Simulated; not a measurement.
Results of a calculation; reference values are marked as such.
All-electron atom: Sr22+ in [Ne] 3s2 3p4.

Level of theory: Dirac Kohn-Sham, OLYP, spin-unpolarised, spherical densities, point nucleus; open shells fill j = l - 1/2 first (a radial shooting solver on a logarithmic mesh with Libxc functionals).

Energy parts (hartree):
| part | energy |
|---|---|
| total | -2880.83778 |
| kinetic | 2977.84463 |
| electron-nucleus | -6360.56404 |
| Hartree | 577.52380 |
| exchange-correlation | -75.64216 |

Orbitals (lengths in bohr, moments of r in powers of bohr; r(max) is where P^2 peaks):
orbital  occ.  eigenvalue (hartree)   r(max)     <r^2>  small-component weight
1s1/2       2             -620.1776  0.02554  0.002067                1.91e-02
2s1/2       2             -113.3117   0.1446   0.03417                3.92e-03
2p1/2       2             -106.4719   0.1132   0.02598                3.89e-03
2p3/2       4             -103.9125   0.1166   0.02730                3.79e-03
3s1/2       2             -40.26163   0.4037    0.2116                1.32e-03
3p1/2       2             -37.86626   0.3866    0.2009                1.28e-03
3p3/2       2             -37.30588   0.3932    0.2070                1.26e-03

The highest occupied level is 3p3/2 at -1015.1 eV. Summed over all electrons, <r^2> = 1.473 bohr^2, which gives a Langevin (diamagnetic) susceptibility term of -1.17 x 10^-6 cm^3/mol. The density falls to 0.001 e/bohr^3 at r = 1.16 bohr. For comparison, the ionisation energy in NIST's Atomic Spectra Database is 1038 eV (semi-empirical). In exact Kohn-Sham theory the highest level is minus the ionisation energy, but local and semilocal functionals leave it too shallow, through self-interaction and a potential that decays too fast; potentials with the right tail come closer.

Beside tabulated values, note that spin-unpolarised runs miss the spin-polarisation part of the exchange energy of open shells.

Timing: the calculation behind this took 0.05 s on one thread (processor not recorded).
